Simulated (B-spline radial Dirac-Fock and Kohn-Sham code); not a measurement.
## Dipole and non-dipole photoemission parameters of Bh⁷⁺ 3d5/2

System: the Bh⁷⁺ ion in the configuration [Rn] 5f14 (predicted ground configuration); threshold 5527.7 eV (orbital energy of the model). The computed values come from a radial finite-basis atomic code: Dirac-Hartree-Slater photoionisation with a Latter tail; cross sections with all multipoles, angular parameters from the dipole term and its interference with E2.

For linearly polarised light dσ/dΩ = σ/(4π) [1 + β P₂(cos θ) + (δ + γ cos²θ) sin θ cos φ], with θ from the polarisation vector and φ the angle between the beam and the projection of the electron momentum on the plane normal to the polarisation.

| hν (eV) | σ (kb) | β | γ | δ |
| --- | --- | --- | --- | --- |
| 6550 | 102 | 0.921 | -0.431 | -0.027 |
| 8480 | 48.0 | 1.193 | -0.026 | 0.067 |
| 9251.7 | ? | ? | ? | ? |
| 12000 | 16.6 | 1.266 | 0.753 | 0.140 |
| 12400 | 14.9 | 1.265 | 0.828 | 0.146 |
| 13900 | 10.4 | 1.255 | 1.088 | 0.169 |

Task: Give the values at Ga Kα (9251.7 eV).

Result: σ = 37.0 kb, β = 1.230, γ = 0.161, δ = 0.087.
